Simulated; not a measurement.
`CC[O][Al]([F])[F]` → `[F][AlH][F]` + `CC=O` at 600 K and 1 bar (β-hydride elimination).

Program: an electronic-structure code. Geometries: PBE0-D4/def2-TZVP. ΔE: electronic, gas phase. CCSD(T)/CBS is the MP2 limit (def2-TZVPP, def2-QZVPP) plus CCSD(T) − MP2 in def2-TZVPP, frozen cores. This one scheme is used for every species. Each species was taken in one conformer, which may not be the lowest.

| species | CCSD(T)/CBS energy (Eh) | H − E (kJ/mol) | S (J/(mol·K)) |
| --- | --- | --- | --- |
| `CC[O][Al]([F])[F]` | -596.09937 | 264.8 | 473.7 |
| `[F][AlH][F]` | -442.35155 | 62.2 | 308.1 |
| `CC=O` | -153.66816 | 180.1 | 310.9 |

H − E and S are ideal-gas, rigid-rotor, harmonic terms from PBE0-D4/def2-TZVP, for one conformer and one mirror image of each species. 1 Eh = 2625.50 kJ/mol, R = 8.31446 J/(mol·K).

Task: By hand: ΔE, ΔH, ΔS and ΔG.

Result: ΔE = (-442.35155) + (-153.66816) − (-596.09937) = 0.07966 Eh = 209.1 kJ/mol. Δ(H − E) = 62.2 + 180.1 − 264.8 = -22.5, so ΔH = 186.6 kJ/mol. ΔS = 308.1 + 310.9 − 473.7 = 145.3 J/(mol·K). ΔG = 186.6 − 600 × (145.3)/1000 = 99.4 kJ/mol.

Task: By hand: the equilibrium constant, and the temperature at which ΔG would vanish if ΔH and ΔS stayed fixed.

Result: log₁₀ K = −ΔG/(RT ln 10) = -8.7. ΔG = 0 at ΔH/ΔS = 1284 K.

The number of gas molecules changes by +1, which sets the sign of ΔS. A doubt of 5 kJ/mol in ΔE shifts log₁₀ K by 0.4 here. Other conformers and mirror images would add mixing entropy, several J/(mol·K) or more a flexible species. Modes under 60 cm⁻¹, often nearly free rotors, make the harmonic entropy too high. These are equilibria of isolated gas molecules and say nothing of rates. Largest T1 diagnostic: 0.014 (customary marks: 0.02 for closed shells, 0.045 for open ones).

Wall times of runs on species here (4 to 11 atoms): PBE0-D4/def2-TZVPP single point (3 runs), 0.75 to 2.5 s each on 2 to 4 threads; CCSD(T)/def2-QZVPP single point, 11 s on one NVIDIA H100 GPU, with 2 threads; PBE0-D4/def2-TZVP relaxation (3 runs), 9.5 to 42 s each on 2 to 4 threads; PBE0-D4/def2-TZVP vibrational analysis (3 runs), 21 s to 2.4 min each on 2 to 4 threads. They ran on Arm Neoverse V1 or Arm Neoverse V2 (where recorded). Some hosts and some GPUs were shared, and the program was a development build.
